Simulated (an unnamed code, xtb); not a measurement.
## C4H12SSi: 9 structures ranked

9 gas-phase structures of C4H12SSi, from a drawn sample of its isomers (lower ones may exist). Each was relaxed with GFN2-xTB; where two conformers were screened, the lower at r2SCAN-D4/def2-SVP is listed:

A. `CS[SiH2]C(C)C`, a singlet
B. `CC(C)([SiH3])CS`, a singlet
C. `CC[Si@H](C)SC`, a singlet
D. `CCCC[SiH2]S`, a singlet
E. `CC(C)CS[SiH3]`, a singlet
F. `CC[C@H](C)S[SiH3]`, a singlet
G. `CC(C)(C)S[SiH3]`, a singlet
H. `C[C@H](C[SiH3])CS`, a singlet
I. `CCC[SiH2]SC`, a singlet

Q: Which do you expect lowest at r2SCAN-D4/def2-SVP, and how would the others follow?

A: Calculated order at r2SCAN-D4/def2-SVP: C (0.0), D (5.8), I (9.6), A (10.6), G (13.0), F (14.7), E (15.3), H (30.8), B (31.8) kcal/mol. Less than 1 kcal/mol parts I and A; F and E; H and B, so the order within those pairs means little.

Energies above the lowest of each column, in kcal/mol; the last columns are at PBE-D3(BJ)/def2-SVP geometries and were run for some of them only (a dash: not run or not comparable):

```csv
structure,GFN2-xTB,HF/STO-3G,r2SCAN-D4/def2-SVP,PBE-D3(BJ)/def2-SVP,CCSD(T)/def2-SVP + ΔMP2/def2-TZVPP
C,18.2,0.0,0.0,0.0,0.0
D,5.9,12.4,5.8,4.8,6.4
I,12.0,10.6,9.6,8.8,10.1
A,12.0,11.3,10.6,9.4,10.6
G,0.0,20.7,13.0,12.5,–
F,2.0,19.1,14.7,13.5,–
E,1.2,17.9,15.3,–,–
H,24.6,32.0,30.8,–,–
B,24.6,36.2,31.8,–,–
```

CCSD(T)/def2-SVP + ΔMP2/def2-TZVPP puts C lowest of those it was run on; GFN2-xTB picks G. Flexible structures stand in one conformer each, not always the lowest. Frequencies (GFN2-xTB) were run for A, C, D, I alone. The ΔMP2 step shifts differences by up to 4.5 kcal/mol, which makes them less sure. ΔMP2 is the change of the MP2 energy from the smaller to the larger basis.

Over these structures GFN2-xTB departs from r2SCAN-D4/def2-SVP by 8.0 kcal/mol on average once a common shift is removed. The r2SCAN-D4/def2-SVP energy: about 2.3 s on a shared host (unnamed code).

Hardware used for the timed runs behind this: 4 threads of Arm Neoverse V1. The machines were shared, and the unnamed code was a development build.
